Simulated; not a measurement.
Input:

Input:
```yaml
crystal:
  periodic: [false, false, false]
  atoms:
    - {symbol: Sb, position_ang: [-0.61153293, -0.48845125, 0.87283156]}
    - {symbol: I, position_ang: [-1.01210683, 1.89001114, -0.40903937]}
    - {symbol: I, position_ang: [1.60056305, -1.41999201, -0.43085515]}
basis:
  gaussian:
    orbitals: def2-TZVPD
hamiltonian:
  xc: {name: r2SCAN}
total_charge: -1
```

Q: What final total energy does it print?

A: -836.14789 Eh (r2SCAN/def2-TZVPD). The basis has 174 functions.
